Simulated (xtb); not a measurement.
C3H9SiTe, charge +1, singlet, geometry from GFN2-xTB (a state made from the parent by changing its charge), atoms displaced at random by about 0.02 Å a coordinate; GFN1-xTB (xtb).

xtb was given this input:
```
$ xtb mol.xyz --gfn 1 --chrg 1 --opt sloppy --json

# file mol.xyz
14

C     -0.83956039     1.54173746    -1.92680029
Si    -0.43130919    -0.22714963    -1.28491425
C      1.06962348    -1.08922390    -2.08202240
C     -1.97791702    -1.34043313    -0.97903832
Te     0.44265567     0.22671965     1.19019564
H     -1.19543063     1.48360779    -2.91183976
H     -1.62527719     2.00819324    -1.33450166
H      0.06081941     2.14150125    -1.89786242
H      1.91732979    -0.44684477    -2.11284075
H      1.30917833    -2.00271110    -1.58014839
H      0.85026801    -1.34462700    -3.13956662
H     -2.43601286    -1.62585999    -1.95527202
H     -1.70539713    -2.30375910    -0.45614773
H     -2.67104964    -0.86312038    -0.38568568
```

The log (banner, timings and long lists left out):

```
   ID    Z sym.   atoms
    1    6 C      1, 3, 4
    2   14 Si     2
    3   52 Te     5
    4    1 H      6-14

           -------------------------------------------------
          |                Calculation Setup                |
           -------------------------------------------------

           -------------------------------------------------
          |                 G F N 1 - x T B                 |
           -------------------------------------------------

          ...................................................
          :                      SETUP                      :
          :.................................................:
          :  # basis functions                  50          :
          :  # atomic orbitals                  48          :
          :  # shells                           30          :
          :  # electrons                        30          :
          :  # halogen bonds                     0          :
          :  max. iterations                   250          :
          :  Hamiltonian                  GFN1-xTB          :
          :  restarted?                      false          :
          :  GBSA solvation                  false          :
          :  PC potential                    false          :
          :  electronic temp.          300.0000000     K    :
          :  accuracy                    1.0000000          :
          :  -> integral cutoff          0.2500000E+02      :
          :  -> integral neglect         0.1000000E-07      :
          :  -> SCF convergence          0.1000000E-05 Eh   :
          :  -> wf. convergence          0.2000000E-04 e    :
          :  Broyden damping             0.4000000          :
          :  net charge                          1          :
          :  unpaired electrons                  0          :
          ...................................................

 iter      E             dE          RMSdq      gap      omega  full diag
   1    -16.4462067 -0.164462E+02  0.792E+00    0.00       0.0  T
   2    -16.0357578  0.410449E+00  0.619E+00    0.07       1.0  T
   3    -16.2167276 -0.180970E+00  0.538E+00    0.02       1.0  T
   4    -16.3756904 -0.158963E+00  0.300E+00    0.01       1.0  T
   5    -16.4106897 -0.349993E-01  0.243E+00    0.01       1.0  T
   6    -16.4688002 -0.581105E-01  0.150E+00    0.01       1.0  T
   7    -16.4175128  0.512874E-01  0.206E+00    0.01       1.0  T
   8    -16.3624999  0.550129E-01  0.267E+00    0.01       1.0  T
   9    -16.4805884 -0.118088E+00  0.112E+00    0.02       1.0  T
  10    -16.5072153 -0.266269E-01  0.516E-02    0.00       1.0  T
  11    -16.5064779  0.737421E-03  0.192E-01    0.00       1.0  T
  12    -16.5072279 -0.750051E-03  0.388E-02    0.00       1.0  T
  13    -16.5069120  0.315970E-03  0.127E-01    0.00       1.0  T
  14    -16.5072341 -0.322149E-03  0.321E-02    0.00       1.0  T
  15    -16.5072457 -0.115273E-04  0.213E-02    0.00       1.3  T
  16    -16.5072547 -0.901461E-05  0.161E-03    0.00      16.6  T
  17    -16.5072547 -0.487251E-07  0.516E-04    0.00      51.8  T
  18    -16.5072547  0.295507E-07  0.126E-03    0.00      21.1  T
  19    -16.5072547 -0.336290E-07  0.962E-05    0.00     277.9  T
  20    -16.5072547 -0.123315E-09  0.549E-05    0.00     486.8  T

   *** convergence criteria satisfied after 20 iterations ***

         :::::::::::::::::::::::::::::::::::::::::::::::::::::
         ::                     SUMMARY                     ::
         :::::::::::::::::::::::::::::::::::::::::::::::::::::
         :: total energy             -16.316724378394 Eh    ::
         :: gradient norm              0.103891385671 Eh/a0 ::
         :: HOMO-LUMO gap              0.001809613561 eV    ::
         ::.................................................::
         :: SCC energy               -16.507254721880 Eh    ::
         :: -> electrostatic           0.088286499951 Eh    ::
         :: repulsion energy           0.196637278601 Eh    ::
[...]
 * total energy  :   -16.3167244 Eh     change       -0.6479084E-10 Eh
 * total energy  :   -16.3202652 Eh     change       -0.3540790E-02 Eh
 * total energy  :   -16.3260735 Eh     change       -0.5808378E-02 Eh
 * total energy  :   -16.3274049 Eh     change       -0.1331316E-02 Eh
 * total energy  :   -16.3278475 Eh     change       -0.4426836E-03 Eh
 * total energy  :   -16.3279515 Eh     change       -0.1039337E-03 Eh
 * total energy  :   -16.3280032 Eh     change       -0.5176388E-04 Eh
   *** GEOMETRY OPTIMIZATION CONVERGED AFTER 7 ITERATIONS ***
         :: total energy             -16.328003244014 Eh    ::
[...]
        12        2.0000           -0.6142362             -16.7142
        13        2.0000           -0.6141117             -16.7108
        14        2.0000           -0.6091757             -16.5765
        15        1.0144           -0.5940385             -16.1646 (HOMO)
        16        0.9856           -0.5939839             -16.1631 (LUMO)
        17                         -0.3508635              -9.5475
        18                         -0.3216063              -8.7514
        19                         -0.3213721              -8.7450
        20                         -0.3176135              -8.6427
        21                         -0.2705279              -7.3614
        22                         -0.2703941              -7.3578
        23                         -0.2591504              -7.0518
        24                         -0.2474993              -6.7348
        25                         -0.2473579              -6.7310
        26                         -0.2141602              -5.8276
       ...                                ...                  ...
        48                          0.8421658              22.9165
      -------------------------------------------------------------
                  HL-Gap            0.0000546 Eh            0.0015 eV
             Fermi-level           -0.5940112 Eh          -16.1639 eV

  Mulliken/CM5 charges         n(s)   n(p)   n(d)
     1C    -0.15306 -0.26325   1.025  3.128  0.000
     2Si    0.36470  0.16185   1.308  1.540  0.787
     3C    -0.15431 -0.26451   1.024  3.130  0.000
     4C    -0.15374 -0.26395   1.025  3.129  0.000
     5Te    0.30539  0.35719   1.983  3.734 -0.023
     6H     0.09538  0.14916   0.905  0.000  0.000
     7H     0.08427  0.13766   0.916  0.000  0.000
     8H     0.08420  0.13757   0.916  0.000  0.000
     9H     0.08421  0.13757   0.916  0.000  0.000
    10H     0.08420  0.13756   0.916  0.000  0.000
    11H     0.09506  0.14888   0.905  0.000  0.000
    12H     0.09525  0.14908   0.905  0.000  0.000
    13H     0.08435  0.13776   0.916  0.000  0.000
    14H     0.08411  0.13743   0.916  0.000  0.000

Wiberg/Mayer (AO) data.
largest (>0.10) Wiberg bond orders for each atom

 ---------------------------------------------------------------------------
     #   Z sym  total        # sym  WBO       # sym  WBO       # sym  WBO
 ---------------------------------------------------------------------------
     1   6 C    3.874 --     2 Si   0.960     8 H    0.935     7 H    0.935
                             6 H    0.911
     2  14 Si   4.386 --     5 Te   1.032     3 C    0.963     4 C    0.962
                             1 C    0.960
     3   6 C    3.875 --     2 Si   0.963    10 H    0.935     9 H    0.935
                            11 H    0.912
     4   6 C    3.874 --     2 Si   0.962    14 H    0.935    13 H    0.935
                            12 H    0.912
     5  52 Te   1.300 --     2 Si   1.032
     6   1 H    0.980 --     1 C    0.911
     7   1 H    0.991 --     1 C    0.935
     8   1 H    0.991 --     1 C    0.935
     9   1 H    0.991 --     3 C    0.935
    10   1 H    0.991 --     3 C    0.935
    11   1 H    0.980 --     3 C    0.912
    12   1 H    0.980 --     4 C    0.912
    13   1 H    0.991 --     4 C    0.935
    14   1 H    0.991 --     4 C    0.935
 ---------------------------------------------------------------------------

Topologies differ in total number of bonds
Writing topology from bond orders to xtbtopo.mol

 dipole moment from electron density (au)
     X       Y       Z
  -0.5411  -0.2825  -1.5768  total (Debye):    4.298

optimized geometry written to: xtbopt.xyz

           -------------------------------------------------
          | TOTAL ENERGY              -16.328003244014 Eh   |
          | GRADIENT NORM               0.000999326182 Eh/α |
          | HOMO-LUMO GAP               0.001485637272 eV   |
           -------------------------------------------------
```
